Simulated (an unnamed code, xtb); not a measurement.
## Ranking isomers of C4H7BBrCl

3 gas-phase structures of C4H7BBrCl, from a drawn sample of its isomers (lower ones may exist). Each was relaxed with GFN2-xTB; where two conformers were screened, the lower at r2SCAN-D4/def2-SVP//GFN2-xTB is listed:

A. `CB/C(Br)=C(\C)Cl`, a singlet
B. `C=C(CC)B(Cl)Br`, a singlet
C. `C/C(Br)=C\CBCl`, a singlet

Question: Make a reasoned guess at their ranking by r2SCAN-D4/def2-SVP//GFN2-xTB single-point energy.

Answer: Calculated order at r2SCAN-D4/def2-SVP//GFN2-xTB: B (0.000), C (1.436), A (2.426) eV.

Energies above the lowest of each column, in eV; the last columns are at r2SCAN-D4/def2-SVP geometries:

| structure | GFN2-xTB | HF/STO-3G | r2SCAN-D4/def2-SVP//GFN2-xTB | r2SCAN-D4/def2-SVP | CCSD(T)/def2-SVP + ΔMP2/def2-TZVPP |
| --- | --- | --- | --- | --- | --- |
| B | 0.000 | 0.000 | 0.000 | 0.000 | 0.000 |
| C | 0.852 | 1.468 | 1.436 | 1.379 | 1.361 |
| A | 1.784 | 2.389 | 2.426 | 2.349 | 2.314 |

Every level run on B puts it lowest or level with the lowest. Flexible structures stand in one conformer each, not always the lowest. The ΔMP2 step shifts differences by up to 0.284 eV, which makes them less sure. ΔMP2 is the change of the MP2 energy from the smaller to the larger basis.

Programs: unnamed code, xtb 6.7.1.

Wall-clock times with 14 atoms in the input: unnamed code (15 runs), 0.3 to 85 s each. They ran on 4 threads of Arm Neoverse V1. The hosts were shared, so the times are rough. The unnamed code was a development build.
